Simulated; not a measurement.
Results of a calculation; reference values are marked as such.
All-electron atom: Th II in [Hg] 6p4 6d1 7s2 7p2 (not the ground configuration).

Code: a radial shooting solver on a logarithmic mesh with Libxc functionals. Model: Dirac Kohn-Sham, PBE, spin-unpolarised, spherical densities, point nucleus; open shells are shared between the two j in proportion to 2j + 1.

Energy parts (eV):
| part | energy |
|---|---|
| total | -722033.29 |
| kinetic | 875857.62 |
| electron-nucleus | -1853967.98 |
| Hartree | 268561.30 |
| exchange-correlation | -12484.23 |

Orbitals (lengths in bohr, moments of r in powers of bohr; r(90%) holds 90 % of the orbital's charge):
| orbital | occ. | eigenvalue (eV) | <r^2> | <r^4> | r(90%) |
|---|---|---|---|---|---|
| 1s1/2 | 2 | -109836.3 | 0.0002780 | 2.195e-07 | 0.0260 |
| 2s1/2 | 2 | -20359.56 | 0.004113 | 0.00003014 | 0.0923 |
| 2p1/2 | 2 | -19613.81 | 0.002849 | 0.00001738 | 0.0801 |
| 2p3/2 | 4 | -16178.88 | 0.004017 | 0.00003171 | 0.0933 |
| 3s1/2 | 2 | -5115.592 | 0.02660 | 0.001075 | 0.224 |
| 3p1/2 | 2 | -4777.991 | 0.02397 | 0.0009162 | 0.216 |
| 3p3/2 | 4 | -3991.208 | 0.03013 | 0.001421 | 0.241 |
| 3d3/2 | 4 | -3454.357 | 0.02268 | 0.0009057 | 0.216 |
| 3d5/2 | 6 | -3293.013 | 0.02432 | 0.001028 | 0.223 |
| 4s1/2 | 2 | -1300.039 | 0.1241 | 0.02212 | 0.475 |
| 4p1/2 | 2 | -1149.200 | 0.1243 | 0.02269 | 0.479 |
| 4p3/2 | 4 | -946.4160 | 0.1525 | 0.03396 | 0.529 |
| 4d3/2 | 4 | -705.5019 | 0.1530 | 0.03626 | 0.540 |
| 4d5/2 | 6 | -668.0167 | 0.1621 | 0.04059 | 0.556 |
| 4f5/2 | 6 | -352.0622 | 0.1588 | 0.04565 | 0.572 |
| 4f7/2 | 8 | -342.5047 | 0.1634 | 0.04826 | 0.580 |
| 5s1/2 | 2 | -300.5735 | 0.5441 | 0.4158 | 0.986 |
| 5p1/2 | 2 | -243.2128 | 0.5956 | 0.5073 | 1.04 |
| 5p3/2 | 4 | -196.7004 | 0.7305 | 0.7632 | 1.15 |
| 5d3/2 | 4 | -112.8620 | 0.9405 | 1.333 | 1.33 |
| 5d5/2 | 6 | -105.9839 | 0.9983 | 1.503 | 1.37 |
| 6s1/2 | 2 | -62.1918 | 2.517 | 8.914 | 2.12 |
| 6p1/2 | 1.33333 | -44.9398 | 3.073 | 13.58 | 2.36 |
| 6p3/2 | 2.66667 | -36.1663 | 3.820 | 21.05 | 2.63 |
| 6d3/2 | 0.4 | -15.2386 | 6.954 | 74.70 | 3.63 |
| 6d5/2 | 0.6 | -14.3572 | 7.435 | 85.37 | 3.76 |
| 7s1/2 | 2 | -13.4846 | 12.65 | 225.4 | 4.76 |
| 7p1/2 | 0.666667 | -9.2423 | 17.18 | 422.7 | 5.58 |
| 7p3/2 | 1.33333 | -7.7674 | 21.07 | 635.7 | 6.18 |

The highest occupied level is 7p3/2 at -7.767 eV. Summed over all electrons, <r^2> = 111.8 bohr^2, which gives a Langevin (diamagnetic) susceptibility term of -88.5 x 10^-6 cm^3/mol. The density falls to 0.001 e/bohr^3 at r = 5.57 bohr.

Timing: the calculation behind this took 0.29 s of wall time on one thread (processor not recorded).
